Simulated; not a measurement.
Consider the atomization: `S[Si]1([ZnH])N[SiH2]1` → 5 H• + N• + S• + 2 Si• + Zn (atom).

Gas-phase electronic energies from the program, PBE0-D4/def2-TZVP geometries. CBS: MP2 limit from def2 TZ/QZ plus the TZ coupled-cluster correction, frozen cores. This one scheme is used for every species, atoms too. For atomizations the MP2-based limit and the directly extrapolated one differ by several kJ/mol either way, and by 10 to 25 for some Ge, Se and Sn compounds, so smaller differences from it don't rank the levels. DFT in def2-TZVPP. HSE06 is defined as in plane-wave codes. No spin–orbit coupling; open shells (•) take unrestricted orbitals. Spin–orbit coupling would lower the free atoms: a little for S, Si. Scalar relativity is left out up to krypton. One conformer a species, not always the lowest.

`S[Si]1([ZnH])N[SiH2]1`:

```xyz
10

S    -1.673    0.030   -1.929
Si    0.008    0.110   -0.588
Zn    1.908    0.824   -1.819
N    -0.278    0.728    1.012
Si   -0.030   -0.940    1.399
H    -2.504   -0.629   -1.103
H     3.190    1.261   -2.579
H    -0.535    1.590    1.463
H     1.133   -1.271    2.267
H    -1.218   -1.701    1.876
```

Problem. What is ΔE at CCSD(T)/CBS? (Best estimate.)

Solution. The program gave: +2805.7 kJ/mol.

Problem. What do these levels give: revPBE-D4, r2SCANh-D4, HSE06-D4, ωB97X-V, ωB97M-V, B2PLYP, r2SCANh, HSE06, CAM-B3LYP, LC-ωPBE, MP2/def2-SVP, MP2/CBS(def2)? (Estimate.)

Solution. The program gave: revPBE-D4 2780.2, r2SCANh-D4 2812.7, HSE06-D4 2807.9, ωB97X-V 2854.0, ωB97M-V 2827.5, B2PLYP 2746.8, r2SCANh 2804.7, HSE06 2782.8, CAM-B3LYP 2775.2, LC-ωPBE 2803.1, MP2/def2-SVP 2550.6, MP2/CBS(def2) 2844.7 kJ/mol.

Largest T1 diagnostic among the species: 0.017.

From r2SCAN to r2SCAN0 (25 % exact exchange), in def2-TZVPP and without D4, ΔE moves by −50.7 kJ/mol: exact exchange takes away binding that semilocal exchange gives to molecules. The D4 term adds +50.0 kJ/mol with B3LYP and +26.4 kJ/mol with PBE0; it sums over pairs of atoms, weighted by their polarisabilities, and B3LYP, whose exchange is more repulsive, gets the larger term. Leaving LDA and LC-ωPBE aside and taking each functional with its dispersion term where it has one, the values, not all of them listed here, spread over 132.9 kJ/mol, from BHLYP-D4 to ωB97X-V. LDA lies +419.8 kJ/mol from PBE without D4, its usual overbinding.

B3LYP here is the variant with VWN-RPA as its local correlation; programs differ in this.

Wall times of runs on species here (10 atoms): revPBE-D4/def2-TZVPP single point, 2.6 s; LC-wPBE/def2-TZVPP single point, 3.7 s; PBE0-D4/def2-TZVPP single point, 5.5 s; B97M-V/def2-TZVPP single point, 11 s; wB97M-V/def2-TZVPP single point, 17 s; PBE0-D4/def2-TZVP vibrational analysis, 3.3 min. They ran on 4 threads of Arm Neoverse V2. The hosts were shared, and the program was a development build.
